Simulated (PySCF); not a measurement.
# Electric field gradients and quadrupole coupling constants

Species: C6H6FOP.
Structure used (GFN2-xTB), in Å, numbered top down from 1:
```xyz
15
C6H6FOP angstrom
C     -2.499   -0.268   -0.046
O     -1.602    0.740    0.349
C     -0.268    0.494    0.305
C      0.300   -0.706   -0.110
C      1.669   -0.920   -0.141
C      2.611    0.012    0.228
P      2.271    1.614    0.797
C      0.541    1.555    0.717
F     -0.097    2.687    1.105
H     -2.353   -0.548   -1.094
H     -3.491    0.164    0.075
H     -2.411   -1.156    0.588
H     -0.344   -1.513   -0.424
H      2.012   -1.889   -0.480
H      3.656   -0.258    0.166
```

Field gradients from the PBE0/pcSseg-1 density (PySCF, non-relativistic), principal values in atomic units, ordered |Vxx| ≤ |Vyy| ≤ |Vzz|:

| atom | Vxx | Vyy | Vzz |
| --- | --- | --- | --- |
| O2 | -0.3682 | -1.6058 | 1.9741 |

Question: Find the asymmetry η = (Vxx − Vyy)/Vzz and the couplings χ = eQV/h (234.96 MHz × Q in barn × V in au), with Q(17O) = −0.0256 b.

Answer: 
| atom | environment | nucleus | η | χzz (MHz) | χxx (MHz) | χyy (MHz) |
| --- | --- | --- | --- | --- | --- | --- |
| O2 | aryl ether oxygen | 17O | 0.63 | -11.87 | 2.21 | 9.66 |

Question: What is Vzz at O2 in SI units (1 au = 9.71736 × 10²¹ V/m²)?

Answer: 1.9741 au = 19.183 × 10²¹ V/m².

Question: And the gradient at the other heavy atoms, for which no coupling is worked out here?

Answer: 
```csv
atom,environment,Vzz (au),η
C1,methoxy carbon,0.436,0.10
C3,aromatic carbon bearing oxygen,-0.345,0.08
C4,aromatic CH carbon,0.230,0.31
C5,aromatic CH carbon,0.324,0.14
C6,aromatic CH carbon,0.280,0.21
P7,phosphorus bonded to 2 C,-1.231,0.18
C8,aromatic C–F carbon,-0.414,0.89
F9,aryl fluorine,3.049,0.13
```

Were the hydrogens deuterons (Q(2H) = 0.00286 b), χzz would run from 195 kHz (H12 and H10) to 221 kHz (H13 and H15).

Geometry: GFN2-xTB, one conformer, isolated molecule. GFN2-xTB bond lengths can be off by several hundredths of an ångström, more for odd bonds, and the gradients follow them. With so small a basis the couplings can be 20 % off.

The PBE0/pcSseg-1 NMR shielding run behind this (15 atoms in its input) took 89 s on one thread (processor not recorded).
